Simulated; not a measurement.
Cm, 96 electrons, occupied as [Rn] 5f7 6d1 7s2. Method: scalar-relativistic Kohn-Sham, LDA (Slater exchange, Perdew-Wang correlation), spin-unpolarised, spherical densities, finite nucleus; Fermi nuclear charge, rms radius 5.8153 fm; hard spherical wall at 1.5 bohr; computed with a radial shooting solver on a logarithmic mesh with Libxc functionals.

Normalised radial functions P(r) = r R(r), r in bohr:

```
   r/bohr * 5f, o 6p, + 6d (the largest magnitude, 1.38, reaches the edge; | marks zero, & curves that meet)
 0.001435                             &
 0.001631                             &
 0.001854                             &
 0.002107                             &
 0.002395                             &
   0.0027                             &o
 0.003069                             &o
 0.003488                             &o
 0.003964                             &o
 0.004469                             &o
  0.00508                             &o
 0.005773                             & o
 0.006562                             & o
 0.007457                             & o
 0.008408                             &  o
 0.009556                             &  o
  0.01086                             &   o
  0.01234                             &   o
  0.01403                             *+   o
  0.01582                             *+    o
  0.01798                             *+    o
  0.02043                             * +    o
  0.02322                             * +    o
   0.0264                             *  +   o
  0.02976                             *  +   o
  0.03383                             *   +  o
  0.03844                             *     &
  0.04369                             |*  o  +
  0.04966                             |*o     +
  0.05599                             o*       +
  0.06364                          o  | *       +
  0.07233                       o     | *        +
  0.08221                     o       |  *       +
  0.09343                   o         |   *      +
   0.1053                   o         |     *  +
   0.1197                    o        |     +*
   0.1361                       o     | +      *
   0.1547                           +o|         *
   0.1758                      +      |   o       *
   0.1982                 +           |        o   *
   0.2253              +              |            &
    0.256              +              |           * o
    0.291                +            |         * o
   0.3281                     +       |     o *
   0.3729                           o+|   *
   0.4238                  o         *|       +
   0.4817            o         *      |               +
   0.5474         o       *           |                    +
   0.6172           o*                |                     +
   0.7015        *          o         |                +
   0.7973     *                       | o   +
   0.9062    *                +       |              o
     1.03      * +                    |                        o
    1.161   +      *                  |                          o
     1.32         +        *          |                  o
      1.5                             &
```

5f: eigenvalue 169.96 eV, 1 radial node at r = 0.410 bohr, <r> = 0.870 bohr, 90 % of the charge inside 1.19 bohr. 6p: eigenvalue 227.35 eV, 4 radial nodes at r = 0.0562, 0.159, 0.363, 0.783 bohr, <r> = 0.938 bohr, 90 % of the charge inside 1.28 bohr. 6d: eigenvalue 325.15 eV, 3 radial nodes at r = 0.145, 0.377, 0.844 bohr, <r> = 0.907 bohr, 90 % of the charge inside 1.29 bohr.

Cost: the run behind this took 0.18 s on one thread (processor not recorded).
